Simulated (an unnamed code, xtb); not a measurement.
One start relaxed at several levels (xtb for GFN2-xTB, else the unnamed code in def2-TZVP with def2 ECPs; the unnamed code runs restricted): MoF3Cl3, start shape: trigonal prismatic.

```xyz
7

Mo     0.0387     0.0820     0.0863
F      0.3788     2.1381    -0.0332
F     -0.7921     0.6347     1.9199
F      1.7991     0.1645     1.2052
Cl    -0.5757     0.3997    -2.3501
Cl    -1.9962    -1.4243     0.0196
Cl     1.1475    -1.9947    -0.8475
```
Charge 0, spin multiplicity 1.

The start has about C3v symmetry, which a relaxation tends to keep; saddle points are then followed down their imaginary modes, and whether a run stops on one can hang on numerical noise. Bonds are judged by distance (1.2 times the sum of covalent radii, 1.32 for bridging hydrogen, 1.5 where pieces are held stiffly; atoms across a flat four-ring of two O, N, S or halogen bridges, and doubly bridged s-block atoms, are not joined).

```tsv
level	first stationary point	lowering from it (kcal/mol)	final structure	point group	Cl–Mo bonds (Å)	F–Mo bonds (Å)	lowest mode (cm⁻¹)	rough cost (core-s, shared machine)
GFN2-xTB	first-order saddle, 74i cm⁻¹	16.0	same bonds, octahedral, trans Cl/F, Cl/F, Cl/F	C3v	2.181	1.817 to 1.818	128	-
B3LYP (VWN5)-D3(BJ)	?	?	same bonds, octahedral, trans Cl/F, Cl/F, Cl/F	?	?	?	98	2000
```

**Question.** Estimate the withheld B3LYP (VWN5)-D3(BJ) entries.

**Answer.** 
- B3LYP (VWN5)-D3(BJ), first stationary point: first-order saddle, 70i cm⁻¹
- B3LYP (VWN5)-D3(BJ), lowering from it (kcal/mol): 10.9
- B3LYP (VWN5)-D3(BJ), point group: C3v
- B3LYP (VWN5)-D3(BJ), Cl–Mo bonds (Å): 2.273
- B3LYP (VWN5)-D3(BJ), F–Mo bonds (Å): 1.853

GFN2-xTB: Another start of this set ends 5.62 kcal/mol lower at this level (octahedral, trans Cl/Cl, Cl/F, F/F; that end against this one: Cl–Mo 2.17/2.28 against 2.18 Å; F–Mo 1.76/1.81 against 1.82 Å; sorted bond angles differing by up to 91°; C2v).
B3LYP (VWN5)-D3(BJ): Another start of this set ends 1.19 kcal/mol lower at this level (octahedral, trans Cl/Cl, Cl/F, F/F; that end against this one: sorted bond angles differing by up to 91°; C2v).
